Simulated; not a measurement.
The numbers below are computed, except where a source is named.
Species: Ra VIII. Configuration: [Hg] 6p1 (the NIST ground configuration). Code: a radial shooting solver on a logarithmic mesh with Libxc functionals. Model: non-relativistic Kohn-Sham, LB94 model potential, spin-polarised, spherical densities, point nucleus; open shells are filled with parallel spins first (spin-orbit coupling, left out, can overturn this in heavy ions); relativity is left out, which matters for an element this heavy.

Radial electron density D(r) = 4 pi r^2 rho(r):

| r (bohr) | D(r) (e/bohr) | spin D(r) |
|---|---|---|
| 0.001373 | 9.135 | -0.0000105 |
| 0.001831 | 14.99 | -0.0000142 |
| 0.002461 | 24.26 | -0.0000136 |
| 0.003283 | 37.36 | 0.00000664 |
| 0.004413 | 55.41 | 0.0000949 |
| 0.005886 | 76.29 | 0.000369 |
| 0.007914 | 97.30 | 0.00115 |
| 0.01056 | 111.2 | 0.00303 |
| 0.01419 | 113.5 | 0.00724 |
| 0.01893 | 107.3 | 0.0147 |
| 0.02545 | 107.9 | 0.0250 |
| 0.03421 | 129.7 | 0.0317 |
| 0.04563 | 157.5 | 0.0244 |
| 0.06135 | 157.9 | 0.00614 |
| 0.08183 | 138.8 | 0.0138 |
| 0.11 | 146.7 | 0.0577 |
| 0.1467 | 152.5 | 0.0449 |
| 0.1973 | 111.2 | 0.00243 |
| 0.2631 | 101.6 | 0.104 |
| 0.3538 | 109.2 | 0.0894 |
| 0.4718 | 63.97 | 0.0105 |
| 0.6344 | 33.98 | 0.268 |
| 0.8461 | 29.66 | 0.156 |
| 1.138 | 15.89 | 0.0727 |
| 1.529 | 5.866 | 0.681 |
| 2.04 | 2.148 | 0.678 |
| 2.743 | 0.3852 | 0.180 |
| 3.658 | 0.02046 | 0.0122 |
| 4.918 | 0.0001778 | 0.000130 |

D(r) has 4 maxima, at r = 0.0129, 0.0531, 0.133, 0.324 bohr, and minima at 0.0220, 0.0886, 0.237 bohr, inside which lie 1.92, 11.46, 30.87 electrons.

Timing: the calculation behind this needed 0.43 s on one thread (processor not recorded).
